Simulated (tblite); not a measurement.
Computed values, GFN2-xTB/tblite, gas phase, harmonic and unscaled. The method is semi-empirical: single wavenumbers can be off by several per cent or more. Modes of hydrogen on silicon can be 10 to 20 % off. One conformer each. Thermal functions are those of the rigid rotor and harmonic oscillator, without mixing of conformers.

Question: Order these by their zero-point energy, highest first (kcal/mol).
A. `C#Cc1cc(Cl)ccp1`
B. `CCOC1C[SiH2][SiH2]C1`
C. `O=C[SiH]1C[SiH2]C1`
D. `[SiH3]/C=C/[Si@@H](OCC)C`
E. `Cc1cc(C#N)nnn1`
F. `C1(C)(C(=O)F)CCCC1`

Answer: B (109.2), D (106.5), F (105.5), C (59.6), E (54.2), A (50.7).

```csv
SMILES,atoms,mass (u),symmetry number,modes under 300 cm⁻¹,ZPE (kcal/mol),S translation (cal/(mol K)),S rotation,S vibration,S,Cp
CCOC1C[SiH2][SiH2]C1,22,146.06,1,7,109.2,40.9,29.5,32.2,102.6,44.3
CCO[Si@@H](C)/C=C/[SiH3],22,146.06,1,13,106.5,40.9,30.7,48.9,120.4,48.6
CC1(C(=O)F)CCCC1,20,130.08,1,6,105.5,40.5,28.8,25.8,95.1,35.5
O=C[SiH]1C[SiH2]C1,14,116.01,1,5,59.6,40.2,28.1,23.6,91.9,34.0
Cc1cc(C#N)nnn1,13,120.04,1,5,54.2,40.3,28.7,22.5,91.5,30.1
C#Cc1cc(Cl)ccp1,13,153.97,1,5,50.7,41.0,30.2,20.9,92.1,33.6
```

Entropies and Cp are for 298.15 K and 1 bar.

Run times: 4 of the runs behind this (GFN2-xTB harmonic vibrations; inputs of 13 to 22 atoms) took 0.27 to 1.8 s of wall time each, on one thread of various Arm Neoverse and Intel Xeon processors. The hosts were shared with other jobs, which can slow a run.
